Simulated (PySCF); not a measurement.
Calculated properties of ZnMe2(THF)2 (`[CH3][Zn]([CH3])(<-[O]1CCCC1)<-[O]1CCCC1`)

Compound: ZnMe2(THF)2, C10H22O2Zn (singlet state).
Bonds: Zn1–C2, Zn1–C6, Zn1–O10, Zn1–O23, O10–C11, O10–C14, C11–C12, C12–C13, C13–C14, O23–C24, O23–C27, C24–C25, C25–C26, C26–C27. Hydrogens: H3, H4, H5 on C2; H7, H8, H9 on C6; H15, H16 on C11; H17, H18 on C12; H19, H20 on C13; H21, H22 on C14; H28, H29 on C24; H30, H31 on C25; H32, H33 on C26; H34, H35 on C27.

From PBE0-D3(BJ)/def2-SVP geometry optimisation, gas phase (PySCF):

| Property | Result |
| --- | --- |
| Rotational constants A, B, C | 1.046, 0.419, 0.405 GHz |

CAM-B3LYP/def2-SVPD ground state and vertical TDDFT (core frozen in the response) (PySCF):

| Quantity | Value |
| --- | --- |
| Dipole moment | 3.37 D |
| HOMO energy | -7.37 eV |
| LUMO energy | 1.11 eV |
| HOMO–LUMO gap | 8.48 eV |
| Lowest singlet excitation | 5.95 eV (208 nm, f = 0.146) |
| Strongest line among the 15 lowest singlet transitions | S1 at 5.95 eV (208 nm, f = 0.146) |
| Lowest triplet excitation (Tamm–Dancoff) | 5.62 eV |
| Static isotropic polarisability | 148.8 au |
| Electronic spatial extent ⟨r²⟩ about the centre of nuclear charge | 3281 bohr² |

B3LYP/pcSseg-1 (pcSseg-2 on Zn) ground state and GIAO shieldings, non-relativistic (PySCF):

| Item | Value |
| --- | --- |
| 13C chemical shifts (computed TMS as zero) by class | 70.2 (C11/C14/C24/C27), 26.7 (C12/C13/C25/C26), -15.9 (C2/C6) ppm |
| 1H chemical shifts (computed TMS as zero) by class | 3.74 (H15/H16/H21/H22/H28/H29/H34/H35), 1.70 (H17/H18/H19/H20/H30/H31/H32/H33), -1.01 (H3/H4/H5/H7/H8/H9) ppm |

Monoisotopic mass (most abundant isotopes): 238.0911 u.

S1 lies 2.53 eV below the HOMO–LUMO gap; its leading configuration is HOMO→LUMO, weight 0.62. The 15 singlets span 5.95 to 7.89 eV, and their oscillator strengths add up to 0.35. The dipole equals about 11.3 × 10⁻³⁰ C·m (1 D = 3.33564 × 10⁻³⁰ C·m). The rotational constants make it an asymmetric top with κ = (2B − A − C)/(A − C) = -0.96, nearer the prolate limit (−1). The largest Löwdin shares of the HOMO are 0.29 on C6, 0.29 on C2, 0.17 on Zn1 and 0.04 on H9. No computed singlet falls in the visible range (750 to 380 nm, 1.65 to 3.26 eV); S1 lies 2.69 eV above its blue end. With B = h/(8π²I), that is 505.379 GHz u Å² over I, the principal moments of inertia are 483.0, 1206.4 and 1247.2 u Å² (most abundant isotopes); the inertial defect Ic − Ia − Ib is -442.2 u Å² (zero for a rigid planar frame, negative otherwise). The principal polarisabilities are 137.3, 148.7 and 160.4 au; their mean is the isotropic value.

Geometry: PBE0-D3(BJ)/def2-SVP; no solvent or vibrations. NMR classes are plain means over equivalent atoms (diastereotopic ones count apart unless rotation or inversion swaps them), as if these changed places fast; in this geometry the members of some classes differ.

Wall times with 35 atoms in the input: B3LYP/pcSseg-1 Zn:pcSseg-2 NMR shielding, 59 s; TDDFT CAM-B3LYP/def2-SVPD, 3.2 min; PBE0-D3(BJ)/def2-SVP geometry optimisation, 5.7 min. They ran on 2 threads of AMD EPYC 9R45. The times give a sense of scale, and aren't a controlled comparison. The hosts were shared, so the times are rough.
